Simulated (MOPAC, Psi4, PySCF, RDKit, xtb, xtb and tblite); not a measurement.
Two geometries of SMILES [SiH2]([SiH2][SiH3])c1sccc1, relaxed at GFN2-xTB with one dihedral held; other torsions can differ between them too.

Structure A

```
18

Si     1.7530    -0.4065    -2.1317
Si     2.4983    -0.0356     0.0323
Si     0.9640    -0.3912     1.7321
C     -0.7147     0.1929     1.1283
C     -1.0072     1.0621     0.1181
C     -2.3883     1.2886    -0.0611
C     -3.1431     0.5846     0.8208
S     -2.1760    -0.3600     1.8804
H      0.5052    -1.1766    -2.1354
H      2.7051    -1.1443    -2.9648
H      1.4703     0.8409    -2.8486
H      3.6787    -0.8689     0.3134
H      3.0332     1.3328     0.1436
H      1.2216     0.3124     2.9984
H      0.8008    -1.8053     2.0983
H     -0.2484     1.5310    -0.4859
H     -2.7981     1.9420    -0.8110
H     -4.2105     0.5585     0.9164
```

Structure B

```
18

Si    -1.9774     0.8506    -1.4610
Si    -2.3939    -0.7296     0.1843
Si    -0.5990    -1.1075     1.6134
C      0.8922    -0.2393     0.8757
C      1.8694    -0.7373     0.0668
C      2.7903     0.2328    -0.3840
C      2.5011     1.4736     0.0828
S      1.1033     1.4715     1.0825
H     -2.9431     0.8406    -2.5623
H     -1.9747     2.2107    -0.9182
H     -0.6589     0.6332    -2.0654
H     -2.7981    -2.0107    -0.4209
H     -3.5737    -0.3558     0.9823
H     -0.7649    -0.5718     2.9701
H     -0.1880    -2.5096     1.7672
H      1.9286    -1.7796    -0.1945
H      3.6270     0.0156    -1.0245
H      3.0227     2.3938    -0.0910
```

Which is lower in energy at the level PBE0-D3(BJ)/def2-SVP // GFN2-xTB (Psi4 1.11), and by how much?

B is lower, by 0.87 kcal/mol (dihedral Si2–Si3–C4–S8: 160° in A, 80° in B).

E(B) − E(A) in kcal/mol at the other levels, on the same two geometries: GFN2-xTB (xtb and tblite) -0.43; MMFF94 // GFN2-xTB (RDKit) -3.45; PBE0/def2-SVP // GFN2-xTB (Psi4) -0.50; PBE/def2-SVP // GFN2-xTB (Psi4) -0.48; PBE-D3(BJ)/def2-SVP // GFN2-xTB (Psi4) -0.79; UFF // GFN2-xTB (RDKit) -0.39; PM7, restricted, heats of formation // GFN2-xTB (MOPAC) -3.13; PM6, restricted, heats of formation // GFN2-xTB (MOPAC) -0.80; GFN1-xTB // GFN2-xTB (xtb) 0.40; restricted B3LYP/6-31G*, spherical d, density fitting // GFN2-xTB (PySCF) -0.01; restricted B3LYP/6-311+G**, spherical d, density fitting // GFN2-xTB (PySCF) -0.50; restricted BP86/6-31G*, spherical d, density fitting // GFN2-xTB (PySCF) -0.01; restricted LDA (SVWN5)/6-31G*, spherical d, density fitting // GFN2-xTB (PySCF) -0.09.
